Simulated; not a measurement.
Reaction (isomerisation): `[SiH3]N=C=CS` → `C1=N[SiH2]CS1`

Gas-phase electronic energies from the program, PBE0-D4/def2-TZVP geometries. CCSD(T)/CBS is the MP2 limit (def2-TZVPP, def2-QZVPP) plus CCSD(T) − MP2 in def2-TZVPP, frozen cores. DFT in def2-TZVPP. Each species was taken in one conformer, which may not be the lowest.

| level | ΔE (kcal/mol) |
| --- | --- |
| PBE0-D4 | -33.8 |
| SCS-MP2/def2-QZVPP | -31.5 |

What does CCSD(T)/CBS give? (Best estimate.)

The program gave: -33.6 kcal/mol. The listed levels differ from it by -0.2, 2.1 kcal/mol.

Largest T1 diagnostic among the species: 0.015.

In def2-TZVPP, CCSD(T) changes the Hartree–Fock value by −8.5 kcal/mol (the triples alone add −1.2 kcal/mol) and MP2 changes it by −9.6 kcal/mol. From PBE to PBE0 (25 % exact exchange), in def2-TZVPP and without D4, ΔE moves by −1.6 kcal/mol. The D4 term adds −2.3 kcal/mol with B3LYP and −1.1 kcal/mol with PBE0; it sums over pairs of atoms, weighted by their polarisabilities, and B3LYP, whose exchange is more repulsive, gets the larger term.

CCSD(T)/CBS has its own doubt, a few kJ/mol and more with outer-core shells, so smaller differences from it don't rank the levels.

B3LYP here is the variant with VWN-RPA as its local correlation; programs differ in this.

Wall-clock times of runs on species here (10 atoms): PBE0-D4/def2-TZVPP single point (2 runs), 3 to 3.1 s each; MP2/def2-QZVPP single point (2 runs), 19 to 23 s each; CCSD(T)/def2-TZVPP single point (2 runs), 1.9 min each; PBE0-D4/def2-TZVP vibrational analysis, 2.2 min. They ran on 4 threads of Arm Neoverse V1. The hosts were shared, so the times are rough. The program was a development build.
